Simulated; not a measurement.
Isolated molecules relaxed with PBE0-D4/def2-TZVP; ΔE leaves out vibrations. CBS: MP2 limit from def2 TZ/QZ plus the TZ coupled-cluster correction, frozen cores. This one scheme is used for every species. Functionals use def2-TZVPP. One conformer a species, not always the lowest.

Reaction (ligand exchange at a B–O bond): `COB(N)O` + `NCF` → `NB(O)NCF` + CH₃OH

```csv
level,ΔE (eV)
ωB97M-V,0.44
B2PLYP,0.46
PBE-QIDH,0.44
CAM-B3LYP,0.48
HF/def2-SVP,0.55
MP2/def2-QZVPP,0.42
SCS-MP2/def2-QZVPP,0.44
HF/CBS(def2),0.52
```

What does CCSD(T)/CBS give? (Best estimate.)

Computed: +0.43 eV. The listed levels differ from it by 0.01, 0.03, 0.01, 0.05, 0.12, -0.01, 0.01, 0.09 eV.

What do rigid-rotor, harmonic-oscillator terms from PBE0-D4/def2-TZVP frequencies (298.15 K, 1 bar) make of the CCSD(T)/CBS value? (Best estimate.)

The program gave: ΔZPE = -0.02 eV, ΔH = +0.42 eV, ΔS = 0 J/(mol·K), ΔG = +0.42 eV.

Largest T1 diagnostic among the species: 0.011.

At CCSD(T), def2-SVP lies +0.07 eV from the extrapolated value and def2-TZVPP +0.01 eV. In def2-TZVPP, CCSD(T) changes the Hartree–Fock value by −0.09 eV (the triples alone add −0.01 eV) and MP2 changes it by −0.09 eV. Leaving LDA and LC-ωPBE aside and taking each functional with its dispersion term where it has one, the values, not all of them listed here, spread over 0.09 eV, from revPBE-D4 to B97M-V.

CCSD(T)/CBS has its own doubt, a few kJ/mol and more with outer-core shells, so smaller differences from it don't rank the levels.

Wall times of runs on species here (6 to 12 atoms): revPBE-D4/def2-TZVPP single point (4 runs), 0.85 to 1.6 s each on 2 to 4 threads; CCSD(T)/def2-SVP single point (4 runs), 0.55 to 4.4 s each on 2 to 4 threads; PBE0-D4/def2-TZVP relaxation (4 runs), 6 to 26 s each on 2 to 4 threads; CCSD(T)/def2-QZVPP single point, 87 s on 2 threads. They ran on Arm Neoverse V2 or Intel Xeon 6975P-C (where recorded). Some hosts were shared, so the times are rough. The program was a development build.
